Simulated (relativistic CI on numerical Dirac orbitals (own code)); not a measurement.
Computed by Dirac-Coulomb-Breit CI, separate exchange-only KLI orbitals for each configuration, model QED (radiative potential, 1s self-energy scaled to tabulated hydrogen-like ionisation energies up to Z = 110 and extrapolated), unscaled Slater integrals (own radial code, finite nucleus).

The strongest absorption lines from the ground level of an ion, among the configurations computed and to levels below about 985 eV (vacuum wavelength in Å, gf): 12.689 (0.00054), 12.721 (0.00045), 12.726 (0.00019), 12.773 (0.00024), 12.780 (0.00012), 12.874 (0.0026), 12.900 (0.00013), 23.918 (2.4).

**Question.** Which ion is it?
A. Rg54+
B. Bh48+
C. Rg50+
D. Rg52+

**Answer.** D. Rg52+ has 59 electrons and the ground level 4s²4p⁶4d¹⁰4f¹³ ²F°7/2; the strongest line goes to 4s²4p⁶4d⁹4f¹⁴ ²D5/2. The pattern of lines fixes the number of electrons, and along that sequence the line energies rise steadily with the charge (about as its square where n changes within one kind of shell, about linearly where n is kept but much faster in heavy ions where fine structure, which grows about as Z⁴, sets the gap, and irregularly where shells cross), which fixes Z. Configurations outside the model, such as inner-shell arrays, can give stronger lines. At this charge energies of transitions that change n are usually good to better than 1 %, and those within a shell (Δn = 0) to a few per cent.

LS names give the leading component of a level, which can be under half, so a name can repeat, a term be missing and a line seem to break the LS rules.

Cost: the calculation behind this took 1.7 s on one thread (processor not recorded).
